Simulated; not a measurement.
Results of a calculation; reference values are marked as such.
Mt0.3+, configuration [Rn] 5f14 6d7 7s1.7 (fractional occupations, a model configuration). Level of theory: Dirac Kohn-Sham, PBEsol, spin-unpolarised, spherical densities, point nucleus; open shells fill j = l - 1/2 first (a radial shooting solver on a logarithmic mesh with Libxc functionals).

Radial electron density D(r) = 4 pi r^2 rho(r):

```
   r/bohr * D(r) (the largest magnitude, 219, reaches the edge; | marks zero)
 0.001873 |                            *
 0.002559 |                                   *
 0.003496 |                                          *
 0.004776 |                                              *
 0.006524 |                                               *
 0.008913 |                                            *
  0.01218 |                                        *
  0.01664 |                                         *
  0.02273 |                                                *
  0.03105 |                                                      *
  0.04242 |                                                  *
  0.05795 |                                            *
  0.07917 |                                                    *
   0.1082 |                                                    *
   0.1478 |                                      *
   0.2019 |                                         *
   0.2758 |                                   *
   0.3767 |                  *
   0.5147 |                *
   0.7031 |            *
   0.9606 |      *
    1.312 |   *
    1.793 | *
    2.449 |*
    3.346 *
    4.571 *
    6.245 *
    8.532 *
```

D(r) has 5 maxima, at r = 0.00593, 0.0321, 0.0929, 0.220, 0.507 bohr, and minima at 0.0140, 0.0566, 0.160, 0.439 bohr, inside which lie 2.21, 10.59, 30.27, 63.67 electrons.

Run time: the calculation behind this took 0.26 s of wall time on one thread (processor not recorded).
